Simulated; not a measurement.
singlet oxygen (O$_{2}$), run as a closed-shell singlet with both π* electrons in one orbital (the ground state is a triplet), at a GFN2-xTB geometry.

The input:
Input:
```yaml
crystal:
  periodic: [false, false, false]
  atoms:
    - {symbol: O, position_ang: [-0.00000000, -0.00000000, -0.60495136]}
    - {symbol: O, position_ang: [0.00000000, 0.00000000, 0.60495136]}
basis:
  gaussian:
    orbitals: STO-3G
hamiltonian:
  xc: b3lyp
```

### Question
What number of basis functions does B3LYP/STO-3G give?

### Answer
10

### Question
Predict the total energy from B3LYP/STO-3G.

### Answer
-148.2024 Eh
